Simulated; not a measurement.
`O[SiH](F)C[SiH3]` → `FC[SiH2]O[SiH3]`  (isomerisation)

Computed with an electronic-structure code on PBE0-D4/def2-TZVP structures; ΔE is electronic, products minus reactants. CBS: MP2 limit from def2 TZ/QZ plus the TZ coupled-cluster correction, frozen cores. Functionals use def2-TZVPP. B3LYP here is the variant with VWN-RPA as its local correlation; programs differ in this. Each species was taken in one conformer, which may not be the lowest.

```csv
level,ΔE (kJ/mol),difference from CCSD(T)/CBS
PBE0-D4,175.2,-3.2
B3LYP-D4,162.0,-16.4
ωB97X-V,166.3,-12.1
PBE,171.2,-7.2
r2SCAN,176.3,-2.1
PBE0,174.6,-3.8
MP2/def2-TZVPP,185.6,7.2
CCSD/def2-TZVPP,172.6,-5.8
HF/def2-QZVPP,150.9,-27.5
MP2/def2-QZVPP,187.5,9.1
CCSD(T)/CBS,178.4,0
```

Largest T1 diagnostic among the species: 0.011.

In def2-TZVPP, CCSD(T) changes the Hartree–Fock value by +24.2 kJ/mol (the triples alone add +2.5 kJ/mol) and MP2 changes it by +34.7 kJ/mol. From PBE to PBE0 (25 % exact exchange), in def2-TZVPP and without D4, ΔE moves by +3.4 kJ/mol.

CCSD(T)/CBS has its own doubt, a few kJ/mol and more with outer-core shells, so smaller differences from it don't rank the levels.

Wall-clock times of runs on species here (12 atoms): PBE0-D4/def2-TZVPP single point (2 runs), 3.6 to 5.5 s each; CCSD(T)/def2-TZVPP single point (2 runs), 3.9 to 4.8 min each. They ran on 4 threads of Arm Neoverse V1. The hosts were shared, so the times are rough. The program was a development build.
